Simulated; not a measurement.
mu-SMe-B2H5 (CH8B2S). The state is a triplet with charge 0. Geometry B3LYP-D4/def2-SVP, that of the neutral singlet; atoms count from 1.

```xyz
12

B     0.5312   -0.2740   -1.2786
S     0.9420   -0.1441    0.5968
C    -0.4683   -0.9795    1.4120
B     0.1360    1.3785   -0.2603
H    -0.0984    0.8897   -1.4849
H    -0.3292   -1.0860   -1.5036
H     1.5284   -0.2195   -1.9476
H    -0.2262   -2.0464    1.5045
H    -1.3797   -0.8475    0.8174
H    -0.5976   -0.5374    2.4087
H     0.9342    2.2632   -0.4182
H    -0.9723    1.6031    0.1537
```

At PBE0-D4/def2-TZVP a singlet of charge 0 lies 6.87 eV below the triplet at the same geometry.

(1) Estimate the Mulliken populations from the PBE0/def2-TZVP orbitals of the program.

(2) Where does the spin sit?

(3) And the Mayer bond orders between heavy atoms (over 0.3)?

Answers

(1) 
```csv
atom,charge (e),spin (α − β)
B1,-0.22,0.03
S2,0.05,1.22
C3,-0.33,0.24
B4,-0.23,0.22
H5,0.19,-0.01
H6,0.03,0.03
H7,0.06,0.05
H8,0.10,0.08
H9,0.15,0.02
H10,0.12,0.06
H11,0.04,0.00
H12,0.04,0.06
```
Mulliken values depend strongly on the basis.

(2) Summed by element: B 0.25, S 1.22, C 0.24, H 0.29, of 2 unpaired in all. Largest on single atoms: S2 1.22, C3 0.24, B4 0.22.

(3) B1–S2 0.85 (1.92 Å); B1–B4 0.40 (1.98 Å); S2–C3 0.44 (1.83 Å); S2–B4 0.72 (1.92 Å).
